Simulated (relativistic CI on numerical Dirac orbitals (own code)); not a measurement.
# Line list: Forbidden lines, Hs XCII

Method of calculation: Dirac-Coulomb-Breit CI, KLI orbitals optimised for each configuration, a model potential for QED, unscaled Slater integrals (own radial code, finite nucleus).

Configurations in the expansion (outside the closed core [Ne]): 3s²3p⁵, 3s²3p⁴3d, 3s3p⁶, 3s3p⁵3d, 3s3p⁴3d², 3p⁶3d, 3s²3p⁴4s, 3s²3p³3d4p, 3s²3p⁴4p, 3s3p⁴3d4s, 3p⁶4s, 3s²3p⁴4d, 3s²3p⁴4f, 3s3p⁵4s, 3p⁶4p, 3s3p⁵4p, 3p⁵3d4p, 3s3p⁵4d, 3s²3p⁴5s, 3s3p⁵4f, 3s²3p³4s4p, 3s²3p⁴5p, 3s²3p⁴5d, 3s²3p⁴5f, 3s²3p⁴5g, 3s3p⁴4s², 3s²3p⁴6s, 3s3p⁵5s, 3s²3p³3d², 3s²3p²3d³, 3s3p³3d³, 3s²3p²3d²4s, 3s²3p²3d²4p, 3s²3p²3d²4d, 3p⁵3d², 3p⁴3d³, 3p⁴3d²4s, 3p⁴3d²4p, 3p⁴3d²4d, 3s²3p³3d4s, 3s3p³3d²4s, 3s²3p²3d4s², 3s²3p²3d4s4p, 3s²3p²3d4s4d, 3p⁵3d4s, 3p⁴3d4s², 3p⁴3d4s4p, 3p⁴3d4s4d, 3s²3p³4s², 3s3p³3d4s², 3s²3p²4s²4p, 3s²3p²4s²4d, 3s²3p³4p², 3s²3p²3d4p², 3s3p³3d4p², 3s²3p²4s4p², 3s²3p²4p³, 3s²3p²4p²4d. Double excitations out of closed p, d and f shells are left out; levels of such configurations are missing from the list, as are those of other unlisted configurations, and high levels can miss mixing partners. These lack a partner that the ground configuration has and come out too high: 3s²3p⁴4f, 3s3p⁵4p, 3s3p⁵4d, 3s²3p⁴5s, 3s3p⁵4f.

| λ vac (Å) | Lower | Upper | Type | A (s⁻¹) | log gf |
| --- | --- | --- | --- | --- | --- |
| 3.9302 | 3s²3p³3d² ²F°5/2 [8] | 3s3p³3d³ ⁴D°7/2 [176] | E2 | 1.48e+10 | -3.56 |
| 3.9303 | 3s²3p³3d² ²G°7/2 [9] | 3s3p³3d³ ⁴D°7/2 [176] | E2 | 3.02e+10 | -3.25 |
| 3.9326 | 3s²3p³3d² ⁴G°9/2 [19] | 3s3p³3d³ ⁴H°13/2 [294] | E2 | 1.97e+10 | -3.20 |
| 3.9420 | 3s²3p³3d² ⁴D°1/2 [10] | 3s3p³3d³ ⁴D°3/2 [173] | E2 | 1.89e+10 | -3.76 |
| 3.9680 | 3s²3p³3d² ²H°11/2 [21] | 3s3p³3d³ ⁴H°13/2 [294] | E2 | 2.57e+10 | -3.07 |
| 5.1092 | 3s²3p³3d² ⁴G°11/2 [39] | 3s²3p³3d² ²G°9/2 [254] | M1 | 3.64e+10 | -2.85 |
| 5.1125 | 3s²3p⁴3d ²F7/2 [11] | 3s²3p⁴3d ²F7/2 [89] | M1 | 1.02e+10 | -3.50 |
| 5.1162 | 3s²3p⁴3d ⁴F9/2 [12] | 3s²3p⁴3d ²F7/2 [89] | M1 | 3.79e+10 | -2.92 |
| 5.1593 | 3s²3p⁴3d ²F7/2 [11] | 3s²3p⁴3d ²F5/2 [86] | M1 | 7.02e+10 | -2.77 |
| 5.1678 | 3s²3p⁴3d ²F7/2 [11] | 3s²3p⁴3d ²G9/2 [85] | M1 | 1.01e+10 | -3.39 |
| 5.1716 | 3s²3p⁴3d ⁴F9/2 [12] | 3s²3p⁴3d ²G9/2 [85] | E2 | 7.76e+09 | -3.51 |
| 5.1716 | 3s²3p⁴3d ⁴F9/2 [12] | 3s²3p⁴3d ²G9/2 [85] | M1 | 4.43e+10 | -2.75 |
| 5.1785 | 3s²3p⁵ ²P°3/2 [1] | 3s²3p⁵ ²P°1/2 [58] | E2 | 2.07e+10 | -3.78 |
| 5.1785 | 3s²3p⁵ ²P°3/2 [1] | 3s²3p⁵ ²P°1/2 [58] | M1 | 1.09e+11 | -3.06 |
| 5.1921 | 3s²3p⁴3d ⁴D5/2 [3] | 3s²3p⁴3d ²G7/2 [65] | E2 | 4.95e+09 | -3.80 |
| 5.1921 | 3s²3p⁴3d ⁴D5/2 [3] | 3s²3p⁴3d ²G7/2 [65] | M1 | 7.69e+09 | -3.60 |
| 5.1936 | 3s²3p⁴3d ²F7/2 [4] | 3s²3p⁴3d ⁴F5/2 [66] | M1 | 7.43e+10 | -2.74 |
| 5.1944 | 3s²3p⁴3d ²F7/2 [4] | 3s²3p⁴3d ²G7/2 [65] | E2 | 8.92e+09 | -3.54 |
| 5.1944 | 3s²3p⁴3d ²F7/2 [4] | 3s²3p⁴3d ²G7/2 [65] | M1 | 4.63e+10 | -2.82 |
| 5.2077 | 3s²3p⁴3d ²F7/2 [11] | 3s²3p⁴3d ⁴D7/2 [81] | M1 | 3.36e+10 | -2.96 |
| 5.2116 | 3s²3p⁴3d ⁴D5/2 [3] | 3s²3p⁴3d ⁴F3/2 [64] | M1 | 7.56e+10 | -2.91 |
| 5.2116 | 3s²3p⁴3d ⁴F9/2 [12] | 3s²3p⁴3d ⁴D7/2 [81] | M1 | 4.32e+10 | -2.85 |
| 5.2148 | 3s²3p⁴3d ²P1/2 [14] | 3s²3p⁴3d ²P3/2 [84] | M1 | 4.81e+10 | -3.11 |
| 5.2224 | 3s²3p⁴3d ²D5/2 [15] | 3s²3p⁴3d ²F7/2 [89] | M1 | 1.20e+10 | -3.41 |
| 5.2268 | 3s²3p³3d² ²H°11/2 [21] | 3s²3p³3d² ²I°13/2 [129] | E2 | 8.36e+09 | -3.32 |
| 5.2268 | 3s²3p³3d² ²H°11/2 [21] | 3s²3p³3d² ²I°13/2 [129] | M1 | 1.77e+10 | -2.99 |
| 5.2398 | 3s²3p³3d² ²D°5/2 [40] | 3s²3p³3d² ²F°5/2 [237] | M1 | 3.63e+10 | -3.05 |
| 5.2432 | 3s²3p³3d² ²H°11/2 [21] | 3s²3p³3d² ²H°11/2 [125] | M1 | 4.48e+10 | -2.65 |
| 5.2434 | 3s²3p³3d² ⁴G°9/2 [19] | 3s²3p³3d² ⁶F°9/2 [116] | M1 | 6.11e+10 | -2.60 |
| 5.2447 | 3s²3p³3d² ⁴G°11/2 [39] | 3s²3p³3d² ⁴H°13/2 [223] | M1 | 1.78e+10 | -2.99 |
| 5.2487 | 3s²3p⁴3d ²D5/2 [15] | 3s²3p⁴3d ²D5/2 [88] | M1 | 3.24e+10 | -3.10 |
| 5.2574 | 3s²3p³3d² ⁴F°7/2 [20] | 3s²3p³3d² ⁶F°5/2 [117] | M1 | 3.73e+10 | -3.03 |
| 5.2685 | 3s²3p³3d² ²F°7/2 [41] | 3s²3p³3d² ²G°9/2 [232] | M1 | 1.95e+10 | -3.09 |
| 5.2713 | 3s²3p⁴3d ²D5/2 [15] | 3s²3p⁴3d ²F5/2 [86] | M1 | 3.53e+10 | -3.05 |
| 5.2737 | 3s²3p⁴3d ²P3/2 [16] | 3s²3p⁴3d ²D5/2 [88] | M1 | 3.25e+10 | -3.09 |
| 5.2808 | 3s²3p³3d² ²H°11/2 [21] | 3s²3p³3d² ⁴H°11/2 [119] | M1 | 1.26e+10 | -3.20 |
| 5.2919 | 3s²3p⁴3d ²D3/2 [6] | 3s²3p⁴3d ⁴F3/2 [64] | M1 | 3.16e+10 | -3.28 |
| 5.2993 | 3s²3p³3d² ²D°5/2 [40] | 3s²3p³3d² ⁴D°7/2 [218] | M1 | 3.46e+10 | -2.93 |
| 5.3024 | 3s²3p³3d² ⁴D°3/2 [23] | 3s²3p³3d² ⁶F°5/2 [117] | M1 | 3.22e+10 | -3.09 |
| 5.3027 | 3s²3p³3d² ⁴G°11/2 [39] | 3s²3p³3d² ⁶F°11/2 [207] | M1 | 5.66e+10 | -2.54 |
| 5.3082 | 3s²3p³3d² ²F°7/2 [41] | 3s²3p³3d² ⁴D°7/2 [218] | M1 | 4.26e+10 | -2.84 |
| 5.3106 | 3s²3p⁴3d ²P3/2 [16] | 3s²3p⁴3d ²P3/2 [84] | M1 | 2.38e+10 | -3.39 |
| 5.3622 | 3s²3p⁴3d ²D5/2 [17] | 3s²3p⁴3d ⁴D7/2 [81] | M1 | 3.13e+10 | -2.97 |
| 5.3647 | 3s²3p³3d² ⁴F°9/2 [42] | 3s²3p³3d² ⁶F°11/2 [207] | M1 | 4.09e+10 | -2.67 |
| 5.3663 | 3s²3p³3d² ²G°9/2 [30] | 3s²3p³3d² ⁴H°11/2 [119] | M1 | 1.47e+10 | -3.12 |

Terms are leading LS components. Brackets give the number of a level in order of energy, since labels repeat. The list gives strong lines, with weight on those to low levels, among the lowest 400 of 10092 levels, so that lines to higher ones, which can be the strongest, are missing. Levels whose partners in the same complex of configurations lie outside the list can be far off, and so can their lines. Rates are taken at the computed energies, electric ones in the length gauge.

At this charge energies of transitions that change n are usually good to better than 1 %, and those within a shell (Δn = 0) to a few per cent.

LS names give the leading component of a level, which can be under half, so a name can repeat, a term be missing and a line seem to break the LS rules.

The calculation behind this needed 14 s (wall time) on one thread of Arm Neoverse V1. The host was shared with other jobs, which can slow a run.
